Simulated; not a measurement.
A set of 12 reactions (isomerisation), with CCSD(T)/CBS values in kJ/mol:

```tsv
reaction	ΔE
`N[Si]1(F)C=CO1` → `OC1(F)C=N[SiH2]1`	420.4
`O[SiH]1C[SiH2]O1` → `C1O[SiH2]O[SiH2]1`	74.1
`[AlH2]/[CH]=C1/C[SiH2]1` → `CC1=C[SiH]1[AlH2]`	-23.7
`N[Si]1(F)C=CO1` → `O[SiH]1C=C(F)N1`	195.7
`C[SiH]([AlH2])O[SiH3]` → `[AlH2][O]C[SiH2][SiH3]`	157.2
`C[BH][AlH][AlH2]` → `[BH2][AlH][AlH][CH3]`	1.7
`C[Si](C)(C)O` → `CCC[SiH2]O`	110.1
`C#C[CH](Cl)[SnH3]` → `C#[C][SnH]([CH3])[Cl]`	-226.5
`C[N](C)[GeH]` → `C1[CH2][GeH2][NH]1`	10.6
`O[SiH2]C[SiH](O)F` → `O[SiH](O)C[SiH2]F`	5.6
`ClC1CBO1` → `O=CCBCl`	-21.0
`C[N](C)[Y]([OH])[OH]` → `C[O][Y]([NH2])[O]C`	38.2
```

Gas-phase electronic energies from the program, PBE0-D4/def2-TZVP geometries. CCSD(T)/CBS is the MP2 limit (def2-TZVPP, def2-QZVPP) plus CCSD(T) − MP2 in def2-TZVPP, frozen cores. DFT in def2-TZVPP. B3LYP here is the variant with VWN-RPA as its local correlation; programs differ in this. Elements past krypton have def2 core potentials. For Ge, Sn, Y outer-core shells are correlated without core-valence functions, which leaves a few kJ/mol of doubt a bond. Scalar relativity is left out up to krypton. Each species was taken in one conformer, which may not be the lowest.

**Question.** Give the mean, mean absolute and largest difference (level minus CCSD(T)/CBS, kJ/mol) for: PBE-D4, r2SCAN-D4, PBE0-D4, B3LYP-D4, B2PLYP, r2SCAN, PBE0, HF/def2-TZVPP, MP2/def2-TZVPP, CCSD/def2-TZVPP, CCSD(T)/def2-TZVPP, HF/def2-QZVPP, MP2/def2-QZVPP, SCS-MP2/def2-QZVPP. (An estimate is asked.)

**Answer.** The program gave:
```csv
level,mean,mean absolute,largest
PBE-D4,-3.9,12.5,-34.5
r2SCAN-D4,-0.7,5.5,15.4
PBE0-D4,-2.7,7.9,21.4
B3LYP-D4,-1.4,10.0,26.4
B2PLYP,-1.5,5.1,11.4
r2SCAN,-0.9,5.6,15.0
PBE0,-3.5,8.1,-19.4
HF/def2-TZVPP,-6.6,10.7,-29.7
MP2/def2-TZVPP,1.3,4.3,-15.4
CCSD/def2-TZVPP,-2.3,3.1,-7.1
CCSD(T)/def2-TZVPP,-2.2,3.5,-8.9
HF/def2-QZVPP,-6.2,11.5,-29.1
MP2/def2-QZVPP,2.7,5.2,17.9
SCS-MP2/def2-QZVPP,-0.3,3.1,5.9
```

The largest T1 diagnostic in the set is 0.016, for `C[N](C)[GeH]` (customary mark 0.02).

CCSD(T)/CBS is a level of theory with its own doubt, and the functionals carry their triple-zeta basis error, so these figures describe this set and don't rank the functionals.

Wall-clock times of runs on species here (9 to 15 atoms): PBE-D4/def2-TZVPP single point (23 runs), 1.1 to 14 s each on 2 to 4 threads, plus one NVIDIA H100 GPU for 4 of the runs; r2SCAN-D4/def2-TZVPP single point (23 runs), 1.6 to 14 s each on 2 to 4 threads, plus one NVIDIA H100 GPU for 4 of the runs; PBE0-D4/def2-TZVP relaxation (23 runs), 7.5 s to 1.9 min each on 2 to 4 threads, plus one NVIDIA H100 GPU for 5 of the runs; PBE0-D4/def2-TZVP vibrational analysis (12 runs), 57 s to 5.3 min each on 2 to 4 threads, plus one NVIDIA H100 GPU for 2 of the runs. They ran on various AMD EPYC, Arm Neoverse and Intel Xeon processors (where recorded). Some hosts and some GPUs were shared, so the times are rough. The program was a development build.
